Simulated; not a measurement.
Reaction (ligand exchange at a Ge–C bond): `[OH][GeH2][C]1=CN1` + `C[SeH]` → `C[Se][GeH2][OH]` + `C1=CN1`

Gas-phase electronic energies from the program, PBE0-D4/def2-TZVP geometries. CBS: MP2 limit from def2 TZ/QZ plus the TZ coupled-cluster correction, frozen cores. DFT in def2-TZVPP. For Ge, Se outer-core shells are correlated without core-valence functions, which leaves a few kJ/mol of doubt a bond. Scalar relativity is left out up to krypton. One conformer a species, not always the lowest.

| level | ΔE (kJ/mol) |
| --- | --- |
| PBE0-D4 | -54.2 |
| B2PLYP | -48.0 |
| PBE | -52.6 |
| SCS-MP2/def2-TZVPP | -43.9 |

(1) What does CCSD(T)/CBS give? (Estimate.)

Largest T1 diagnostic among the species: 0.012.

Results:

(1) The program gave: -50.2 kJ/mol. The listed levels differ from it by -4.0, 2.2, -2.4, 6.3 kJ/mol.

The D4 term adds −3.1 kJ/mol with B3LYP and −1.6 kJ/mol with PBE0; it sums over pairs of atoms, weighted by their polarisabilities, and B3LYP, whose exchange is more repulsive, gets the larger term.

B3LYP here is the variant with VWN-RPA as its local correlation; programs differ in this.

CCSD(T)/CBS has its own doubt, a few kJ/mol and more with outer-core shells, so smaller differences from it don't rank the levels.

Wall times of runs on species here (6 to 10 atoms): PBE0-D4/def2-TZVPP single point (4 runs), 0.85 to 3.5 s each; CCSD(T)/def2-TZVPP single point (4 runs), 6.5 s to 4 min each. They ran on 2 to 4 threads of Arm Neoverse V1 or Arm Neoverse V2 (where recorded). Some hosts were shared, and the program was a development build.
